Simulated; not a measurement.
Consider the formal exchange of groups at the Sn–Si bond: `C[Si](F)(F)[SnH3]` + `CSCF` → `FC[S][SnH3]` + `C[Si](C)(F)F`.

Gas-phase electronic energies from the program, PBE0-D4/def2-TZVP geometries. CBS: MP2 limit from def2 TZ/QZ plus the TZ coupled-cluster correction, frozen cores. DFT in def2-TZVPP. B3LYP here is the variant with VWN-RPA as its local correlation; programs differ in this. Elements past krypton have def2 core potentials. For Sn outer-core shells are correlated without core-valence functions, which leaves a few kJ/mol of doubt a bond. Each species was taken in one conformer, which may not be the lowest.

**Question.** Is it downhill or uphill in electronic energy at CCSD(T)/CBS, and by how much? (Best estimate.)

**Answer.** The program gave: Downhill: ΔE = -24.9 kcal/mol.

**Question.** What do these levels give: PBE0-D4, B3LYP-D4, ωB97X-V, B2PLYP, PBE, r2SCAN, PBE0, B3LYP, MP2/def2-TZVPP, CCSD/def2-TZVPP, HF/def2-QZVPP, CCSD/CBS(def2)? (An estimate is asked.)

**Answer.** The calculation gave: PBE0-D4 -22.9, B3LYP-D4 -23.7, ωB97X-V -23.8, B2PLYP -24.4, PBE -21.3, r2SCAN -24.5, PBE0 -22.8, B3LYP -23.4, MP2/def2-TZVPP -25.9, CCSD/def2-TZVPP -25.0, HF/def2-QZVPP -26.5, CCSD/CBS(def2) -25.0 kcal/mol.

Largest T1 diagnostic among the species: 0.013.

From PBE to PBE0 (25 % exact exchange), in def2-TZVPP and without D4, ΔE moves by −1.5 kcal/mol.

Wall times of runs on species here (9 to 11 atoms): PBE0-D4/def2-TZVPP single point (4 runs), 2.6 to 5.5 s each; PBE0-D4/def2-TZVP vibrational analysis (2 runs), 2 to 2.3 min each. They ran on 2 to 4 threads of various AMD EPYC and Arm Neoverse processors. The hosts were shared, so the times are rough. The program was a development build.
